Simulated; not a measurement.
Values are calculated unless marked as measured or tabulated.
Q: Am IV, configuration [Rn] 5f6 (the NIST ground configuration). Level of theory: non-relativistic Kohn-Sham, BLYP, spin-polarised, spherical densities, point nucleus; open shells are filled with parallel spins first (spin-orbit coupling, left out, can overturn this in heavy ions); relativity is left out, which matters for an element this heavy (a radial shooting solver on a logarithmic mesh with Libxc functionals). Some entries of the table are withheld. Estimate them.

orbital,occ.,eigenvalue (hartree),r(max) (bohr),<r^2> (bohr^2)
1s down,1,-3947.474,0.01057,0.0003383
1s up,1,-3947.474,0.01057,0.0003383
2s up,1,-689.8460,0.05713,0.005182
2s down,1,-689.8435,0.05713,0.005182
2p up,3,-668.2210,0.04419,0.003801
2p down,3,-668.2197,0.04419,0.003801
3s up,1,-176.3238,0.1541,0.03107
3s down,1,-176.2876,0.1541,0.03107
3p up,3,-165.6665,0.1443,0.02830
3p down,3,-165.6332,0.1443,0.02829
3d up,5,-145.7440,0.1123,0.02134
3d down,5,-145.7196,0.1123,0.02134
4s up,1,-45.85231,0.3347,0.1382
4s down,1,-45.83873,0.3347,0.1381
4p up,3,-40.87776,0.3310,0.1382
4p down,3,-40.86320,0.3311,0.1381
4d up,5,-31.58571,0.3180,0.1360
4d down,5,-31.56807,0.3180,0.1360
4f up,7,-18.66885,0.2680,0.1256
4f down,7,-18.64074,0.2681,0.1255
5s up,1,-10.76038,0.6829,0.5748
5s down,1,-10.63651,0.6816,0.5722
5p up,3,-8.79619,0.7020,0.6238
5p down,3,-8.66673,0.7005,0.6209
5d up,5,-5.34177,0.7494,0.7670
5d down,5,-5.20254,0.7471,0.7646
6s up,1,-2.27647,1.451,2.783
6s down,1,-2.18918,1.464,2.868
6p up,3,-1.71158,1.580,(1)
6p down,3,-1.64192,1.601,(2)
5f up,6,-1.38023,0.9019,1.536
5f down,0,-1.24686,0.9008,1.620

A: 
(1) 6p up <r^2> (bohr^2): 3.454
(2) 6p down <r^2> (bohr^2): 3.590

Cost: the run behind this took 0.32 s of wall time on one thread (processor not recorded).
